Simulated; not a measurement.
Results of a calculation; reference values are marked as such.
Task: Spin polarisation of the 4f7 shell in Gd. Start: [Xe] 4f(up 3.5, down 3.5) 5d(up 0.5, down 0.5) 6s2; electrons of 4f are moved from spin down to spin up, other shells keep equal spins. Code: a radial shooting solver on a logarithmic mesh with Libxc functionals. Model: non-relativistic Kohn-Sham, PBE, spin-polarised, spherical densities, point nucleus. Estimate the energy gained and the exchange splitting at a moment of 7 Bohr magnetons.

Result: At moment 7 the spin-polarisation energy is -9.834 eV and the 4f exchange splitting 5.613 eV, that is 0.802 eV per Bohr magneton; E = -I m^2/4 would give I = 0.803 eV.

Cost: of two timed runs behind this, the shorter took 0.22 s of wall time and the longer 0.24 s, on one thread (processor not recorded).
